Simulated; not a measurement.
`O[SiH2]/C=C\[SiH2]O` + H₂O → `O/C=C/[SiH2]O` + silanol  (formal hydrolysis of a C–Si bond)

Program: an electronic-structure code. Geometries: PBE0-D4/def2-TZVP. ΔE: electronic, gas phase. CCSD(T)/CBS adds triple-zeta CCSD(T) − MP2 to the extrapolated MP2 energy (def2 sets, frozen cores). This one scheme is used for every species. Double bonds are as drawn, so ΔE can hold a change between cis and trans. Functionals use def2-TZVPP. One conformer a species, not always the lowest.

**Question.** Is it downhill or uphill in electronic energy at CCSD(T)/CBS, and by how much? (Best estimate.)

**Answer.** The calculation gave: Uphill: ΔE = +0.64 eV.

**Question.** What do these levels give: PBE-D4, PBE0-D4, B2PLYP, PBE, r2SCAN, PBE0, HF/def2-TZVPP, SCS-MP2/def2-TZVPP, CCSD/def2-TZVPP, HF/def2-QZVPP, MP2/CBS(def2), CCSD/CBS(def2)? (Estimate.)

**Answer.** The program gave: PBE-D4 0.52, PBE0-D4 0.53, B2PLYP 0.48, PBE 0.42, r2SCAN 0.46, PBE0 0.44, HF/def2-TZVPP 0.31, SCS-MP2/def2-TZVPP 0.55, CCSD/def2-TZVPP 0.56, HF/def2-QZVPP 0.31, MP2/CBS(def2) 0.67, CCSD/CBS(def2) 0.61 eV.

Largest T1 diagnostic among the species: 0.013.

The D4 term adds +0.16 eV with B3LYP and +0.09 eV with PBE0; it sums over pairs of atoms, weighted by their polarisabilities, and B3LYP, whose exchange is more repulsive, gets the larger term. In def2-TZVPP, CCSD(T) changes the Hartree–Fock value by +0.28 eV (the triples alone add +0.03 eV) and MP2 changes it by +0.31 eV.

B3LYP here is the variant with VWN-RPA as its local correlation; programs differ in this.

Wall times of runs on species here (3 to 14 atoms): CCSD(T)/def2-QZVPP single point, 1.4 s on 2 threads; PBE0-D4/def2-TZVP relaxation (4 runs), 0.8 to 77 s each on 2 to 4 threads, plus one NVIDIA H100 GPU for one of the runs. They ran on AMD EPYC 7R13 or Arm Neoverse V1 (where recorded). Some hosts and some GPUs were shared, so the times are rough. The program was a development build.
